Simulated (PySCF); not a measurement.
Geometry:
```tsv
atom	x (Å)	y (Å)	z (Å)
Ge1	-1.087	0.002	-0.758
N2	-1.219	0.040	1.076
C3	-0.950	1.258	1.790
C4	-0.981	-1.155	1.838
H5	-1.561	1.318	2.711
H6	-1.205	2.135	1.174
H7	0.111	1.367	2.100
H8	-1.258	-2.049	1.257
H9	0.077	-1.278	2.155
H10	-1.595	-1.164	2.760
N11	0.601	-0.037	-1.487
C12	1.401	1.157	-1.516
C13	1.361	-1.257	-1.485
H14	2.063	1.269	-0.630
H15	0.763	2.053	-1.566
H16	2.055	1.172	-2.409
H17	0.693	-2.133	-1.516
H18	2.015	-1.315	-2.376
H19	2.018	-1.370	-0.596
H20	-1.726	1.311	-1.250
H21	-1.763	-1.306	-1.200
```

Geometry: PBE0-D3(BJ)/def2-SVP; GIAO shifts from PySCF 2.14, gas phase, non-relativistic, averaged over equivalent atoms.

At B3LYP/pcSseg-1 (pcSseg-2 on Ge) (235 basis functions):
| atoms | δ (ppm) |
| --- | --- |
| N2/N11 | 54.9 |
| C3/C4/C12/C13 | 42.6 |
| H20/H21 | 4.70 |
| H5/H6/H7/H8/H9/H10/H14/H15/H16/H17/H18/H19 | 2.64 |

Referencing at the same level of theory: NH3 for 15N (263.54 ppm); 13C (179.24 ppm), 1H (31.38 ppm) vs TMS.

What do these become at PBE/pcSseg-1 (pcSseg-2 on Ge)?

## Answers


```csv
atoms,δ at PBE/pcSseg-1 (pcSseg-2 on Ge),change
N2/N11,63.2,+8.3
C3/C4/C12/C13,43.3,+0.7
H20/H21,4.96,+0.26
H5/H6/H7/H8/H9/H10/H14/H15/H16/H17/H18/H19,2.72,+0.08
```

Referencing at the same level of theory: 15N (σref 265.06) vs NH3; TMS for 13C (σref 180.03), 1H (σref 31.20).

The largest change is at N2/N11 (nitrogen bonded to 2 C, Ge). Cost: 235 basis functions.

Relativistic effects, spin–orbit coupling among them, are left out; they matter for Ge and for the light atoms bonded to it. Experimental scales use liquid or dissolved standards, which lie at an offset from isolated NH3 (liquid NH3: subtract about 20 ppm).

Wall times with 21 atoms in the input: B3LYP/pcSseg-1 Ge:pcSseg-2 NMR shielding, 26 s; PBE/pcSseg-1 Ge:pcSseg-2 NMR shielding, 34 s. They ran on 2 threads of AMD EPYC 7B13. Each time covers all that its run computed. The hosts were shared, so the times are rough.
